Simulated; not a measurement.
The structure below was handed to an optimiser as a first guess. LaOF, start shape: bent 120.

```xyz
3

La     0.0555     0.0000    -0.8929
O      2.2921     0.0000     0.3984
F     -2.3476     0.0000     0.4945
```
Charge 0, spin multiplicity 1.

**Question.** Where does a relaxation with r2SCAN/def2-TZVP with def2 ECPs, restricted as run take it?

**Answer.** After 9 energy evaluations the energy has fallen by 102.3 kcal/mol and the intended bonds are there, in a shape that is bent, 109°. The end point (Cs): minimum.

Final geometry:
Bonds (Å): La1–O2 1.941, La1–F3 2.176; angles (°): O2–La1–F3 108.6.

Spin–orbit coupling is left out, which matters for heavy atoms. Bonds are judged by distance (1.2 times the sum of covalent radii, 1.32 for bridging hydrogen, 1.5 where pieces are held stiffly; atoms across a flat four-ring of two O, N, S or halogen bridges, and doubly bridged s-block atoms, are not joined).
